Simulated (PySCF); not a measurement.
C$_{3}$H$_{7}$Si, charge +1, singlet, geometry from GFN2-xTB (a state made from the parent by changing its charge); WB97X/6-31G, TDA in PySCF.

This input is right and runs as meant.

Input for PySCF:
```python
from pyscf import gto, scf, dft, tdscf

mol = gto.M(
    atom='''
C     0.10356918   -1.24085052    0.52503153
C     1.21828014   -0.19107057    0.22537892
Si   -0.08537657    1.02288691   -0.43280626
C    -1.16365139   -0.46343032    0.05155500
H     0.05519672   -1.49141152    1.58048250
H     0.24949851   -2.15910723   -0.03586660
H     1.96268013   -0.53539793   -0.49213124
H     1.77010871    0.12635156    1.10982334
H    -0.19682549    2.35814373   -0.99778320
H    -1.89357284   -0.29256870    0.84246239
H    -1.70100141   -0.95431819   -0.75949220
''',
    basis='6-31g',
    charge=1,
    verbose=3,
)

mf = dft.RKS(mol)
mf.xc = 'wb97x'
mf.kernel()
td = mf.TDA()
td.nstates = 5
td.kernel()
td.analyze()
```

It converges to -407.58051 Eh.

Edit:
```diff
 ''',
-    basis='6-31g',
+    basis='sto-3g',
     charge=1,
```

Question: Predict the outcome of the edited job.

Answer: A minimal basis was used for excited states. The run ends without an error and gives excitation energies of 4.80, 5.46, 6.63, 7.02, 8.55 eV, where the correct input gives 4.08, 4.59, 5.75, 5.86, 7.39 eV.

Edit:
```diff
 mf.kernel()
-td = mf.TDA()
+td = mf.TDDFT_TDA()
 td.nstates = 5
```

Question: Predict the outcome of the edited job.

Answer: The class name is misspelt. The run stops with an error: `AttributeError: 'RKS' object has no attribute 'TDDFT_TDA'`.

Edit:
```diff
 td.nstates = 5
+td.analyze()
 td.kernel()
-td.analyze()
```

Question: What happens when this is run?

Answer: td.analyze() was called ahead of td.kernel(). The run stops with an error: `TypeError: unsupported operand type(s) for *: 'NoneType' and 'float'`.
